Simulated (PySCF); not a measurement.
**Radon: a sound run and one with changed settings**

Sound run: Rn⁺ [Xe] 4f14 5d10 6s2 6p5, Rn²⁺ [Xe] 4f14 5d10 6s2 6p4. All numbers are calculated (PySCF 2.14, scalar relativity through the core potential, in def2-TZVP with the def2 core potential (60 electrons) (6s5p3d2f, 50 functions)). In the sound run the correlated levels freeze 5s2 5p6 5d10 outside the core potential. The sound run starts from symmetry-adapted Hartree-Fock orbitals and uses a fine grid where one is needed.

Changed run: initial guess atom, at most 50 SCF cycles.

| species | method | sound run (hartree) | changed run (hartree) | converged |
| --- | --- | --- | --- | --- |
| Rn⁺ | UHF | -287.14746 | -287.14746 | yes |
| Rn⁺ | TPSS | -288.17809 | -288.17809 | yes |
| Rn⁺ | CCSD(T) | -287.26804 | -287.26804 | yes |
| Rn²⁺ | BP86 | -287.69748 | -287.69748 | yes |
| Rn²⁺ | MP2 | -286.53201 | -286.53201 | yes |

Here the plain start reaches the same solutions.

Timing: 20 of the runs behind this (PySCF) took 0.03 to 2.6 s of wall time each (median 0.97 s), on one thread of Arm Neoverse V2. The hosts were shared with other jobs, which can slow a run. Work shared with other runs, such as the integrals, isn't counted.
